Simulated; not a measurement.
Reactions of C₁₄H₁₄ (`c1ccc(CCc2ccccc2)cc1`).

Isolated molecules relaxed with PBE0-D4/def2-TZVP; ΔE leaves out vibrations. CBS: MP2 limit from def2 TZ/QZ plus the TZ coupled-cluster correction, frozen cores. This one scheme is used for every species, atoms too. Open shells (•) are unrestricted, without spin–orbit coupling. Spin–orbit coupling would lower the free atoms: a little for C. Each species was taken in one conformer, which may not be the lowest.

(1) Order these by ΔE at CCSD(T)/CBS, lowest first. (Estimate.)
A. `c1ccc(CCc2ccccc2)cc1` + CH₄ → toluene + `CCc1ccccc1`
B. `c1ccc(CCc2ccccc2)cc1` + H₂ → toluene + toluene
C. `c1ccc(CCc2ccccc2)cc1` → 14 C• + 14 H•
D. `c1ccc(CCc2ccccc2)cc1` + trifluoromethane → `FC(F)(F)Cc1ccccc1` + toluene
E. `c1ccc(CCc2ccccc2)cc1` + H–F → `FCc1ccccc1` + toluene

Largest T1 diagnostic: 0.012, for `FC(F)F`.

Answers

(1) B (-50.4 kJ/mol), D (-18.4 kJ/mol), A (+16.1 kJ/mol), E (+61.3 kJ/mol), C (+13382.6 kJ/mol).

Wall-clock times of runs on species here: PBE0-D4/def2-TZVP relaxation (9 runs), 0.15 to 52 s each. They ran on 2 to 10 threads of various AMD EPYC and Arm Neoverse processors (where recorded), plus one NVIDIA H100 GPU for 4 of the runs. Some shared hosts and GPUs; development build.
